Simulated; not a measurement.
# Worked example: CHBrCl2 + SiH2(CH2)(OH) → CBrCl2 + SiH2(CH3)(OH)

Species: CHBrCl2 (bromodichloromethane) `ClC(Cl)Br`, singlet; SiH2(CH2)(OH), doublet; CBrCl2 `Cl[C](Cl)Br`, doublet; SiH2(CH3)(OH), singlet. A radical takes H: the energy is the difference in strength between two C–H bonds in different surroundings.

Shapes, held fixed at every level: PBE0-D4/def2-TZVP. Flexible molecules stand in one conformer, not always the lowest. Programs: an electronic-structure code. The zero-point and thermal change to 298 K, harmonic and unscaled (PBE0-D4/def2-TZVP), is +2.0 kJ/mol.

At CCSD(T)/def2-TZVPP; 1 Eh = 2625.50 kJ/mol:

```
      species   energy (Eh)
      CHBrCl2  -3530.781167
SiH2(CH2)(OH)   -405.210536
       CBrCl2  -3530.123351
SiH2(CH3)(OH)   -405.880848
```

Q: Work out ΔH(298 K) of the reaction at this level.

A: 
1. Products less reactants: (-3530.123351) + (-405.880848) − [(-3530.781167) + (-405.210536)] = -0.012496 Eh = -32.8 kJ/mol.
2. With the thermal change: -32.8 + (+2.0) = -30.8 kJ/mol.

Other levels give -60.1 (SPW92/def2-TZVPP) to -15.4 kJ/mol (HF/def2-TZVPP). No measured value is set beside it here. Open shells run unrestricted. Relativity is left out for Br. Outer-core shells of Br are correlated in most correlated rows, in sets that cover them unevenly.

Time and hardware: 28 timed runs behind this (inputs of 4 to 9 atoms) needed 1 s to 2.1 min of wall time each (median 5.2 s), on 2 to 4 threads of Arm Neoverse V1 (where recorded). Of these: CCSD(T)/def2-TZVPP single point (4 runs), 15 s to 2.1 min each; PBE0-D4/def2-TZVP vibrational analysis (4 runs), 32 s to 2.1 min each. This isn't a like-for-like benchmark. Some hosts were shared, and the program was a development build.
